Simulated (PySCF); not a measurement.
## Substituent chemical shifts

Parent skeleton `[CH2:1]=[CH:2][SiH:3]([OH:4])[SH:5]`; one hydrogen on atom 4 is replaced by X. Hydrogens on one atom are averaged.

Calculated, not measured (PySCF): PBE0/pcSseg-1 with gauge-including orbitals, coordinates at the GFN2-xTB level. Gas phase, one computed conformer, no relativistic terms, equivalent nuclei averaged.

Scale: 13C (186.93 ppm) and 29Si (349.16 ppm) and 1H (31.72 ppm) vs TMS; 17O (336.08 ppm) vs H2O; CS2 for 33S (503.73 ppm) (reference shieldings calculated alike).

Known members:
| X | C1 | C2 | Si3 | O4 | S5 | H(C1) | H(C2) | H(Si3) | H(S5) |
| --- | --- | --- | --- | --- | --- | --- | --- | --- | --- |
| C2H5 | 146.2 | 146.1 | -15.6 | 63.0 | -190.1 | 6.38 | 6.58 | 5.49 | 0.48 |
| nPr | 140.7 | 149.2 | -9.6 | 41.6 | -208.3 | 6.12 | 6.56 | 6.01 | -0.17 |
| CH3 | 145.9 | 145.6 | -12.4 | 30.2 | -186.7 | 6.35 | 6.54 | 5.45 | 0.52 |
| tBu | 144.0 | 147.7 | -20.8 | 86.1 | -213.2 | 6.53 | 6.49 | 5.86 | 0.52 |

Four more derivatives gave (δ, ppm):
```
compound     C1     C2    Si3     O4      S5  H(C1)  H(C2)  H(Si3)  H(S5)
       1  141.7  148.9  -15.6   69.4  -204.0   6.12   6.68    5.98  -0.11
       2  141.7  147.2  -15.5  121.7  -193.9   6.17   6.67    6.04   0.00
       3  142.8  143.8   -4.8   42.4  -224.0   6.46   6.15    5.77   0.57
       4  141.4  148.1  -10.8   51.1  -203.3   6.11   6.60    5.85  -0.14
```

Their substituents are allyl, cPr, iPr, vinyl. Which is which?

## Answers

1: X = iPr (C=C[Si@@H](S)OC(C)C); 2: X = vinyl (C=CO[Si@@H](S)C=C); 3: X = allyl (C=CCO[Si@@H](S)C=C); 4: X = cPr (C=C[Si@@H](S)OC1CC1).

Experimental scales use liquid or dissolved standards, which lie at an offset from isolated H2O (liquid H2O: subtract about 36 ppm).

Run times: 8 timed runs behind this (PBE0/pcSseg-1 NMR shielding; inputs of 14 to 23 atoms) took 55 s to 3.2 min of wall time each (median 1.9 min), on one thread of Intel Xeon at 2.5 GHz. The hosts were shared, so the times are rough.
